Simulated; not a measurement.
Species: Ac+. Configuration: [Rn] 7s2. Calculated with a radial shooting solver on a logarithmic mesh with Libxc functionals: scalar-relativistic Kohn-Sham, LDA (Slater exchange, Perdew-Wang correlation), spin-polarised, spherical densities, finite nucleus; Fermi nuclear charge, rms radius 5.6697 fm.

Unscreened Slater integrals over Kohn-Sham orbitals (cm^-1). They are taken over the spin-up orbitals.

| integral | value |
|---|---|
| F0(7s,7s) | 50553 |
| F0(7s,6p) | 61257 |
| G1(7s,6p) | 6498.2 |
| F0(7s,6s) | 62821 |
| G0(7s,6s) | 2820.2 |
| F0(7s,5d) | 65511 |
| G2(7s,5d) | 2560.5 |
| F0(6p,6p) | 100990 |
| F2(6p,6p) | 55174 |
| F0(6p,6s) | 110200 |
| G1(6p,6s) | 68929 |
| F0(6p,5d) | 123250 |
| F2(6p,5d) | 41219 |
| G1(6p,5d) | 12919 |
| G3(6p,5d) | 12107 |
| F0(6s,6s) | 123810 |
| F0(6s,5d) | 145640 |
| G2(6s,5d) | 26422 |
| F0(5d,5d) | 205390 |
| F2(5d,5d) | 108840 |
| F4(5d,5d) | 73890 |

The calculation behind this took 0.33 s of wall time on one thread of Arm Neoverse V1. The host was shared with other jobs.
